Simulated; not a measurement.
Task: Th I, 90 electrons, occupied as [Rn] 6d1 7s2 7p1 (not the ground configuration). Method: Dirac Kohn-Sham, LDA (Slater exchange, Perdew-Wang correlation), spin-unpolarised, spherical densities, point nucleus; open shells are shared between the two j in proportion to 2j + 1; computed with a radial shooting solver on a logarithmic mesh with Libxc functionals.

Spin-orbit splittings of the eigenvalues, e(l+1/2) - e(l-1/2), with zeta = 2 splitting/(2l+1) and mean radii in bohr:

shell  occ.  splitting (eV)  zeta (eV)  <r> j=l-1/2  <r> j=l+1/2
2p        6            3431       2288      0.04747      0.05743
3p        6           785.8      523.9       0.1431       0.1611
3d       10           161.3      64.51       0.1390       0.1444
4p        6           202.8      135.2       0.3304       0.3667
4d       10           37.49      15.00       0.3645       0.3755
4f       14           9.560      2.732       0.3677       0.3732
5p        6           46.78      31.18       0.7282       0.8080
5d       10               ?          ?       0.9138       0.9424
6p        6           8.051      5.367        1.709        1.930
6d        1          0.6017     0.2407        2.878        3.018
7p        1          0.7679     0.5119        4.913        5.658

Estimate the 5d splitting.

Result: 6.869 eV (zeta = 2.747 eV).

The calculation behind this took 0.17 s of wall time on one thread (processor not recorded).
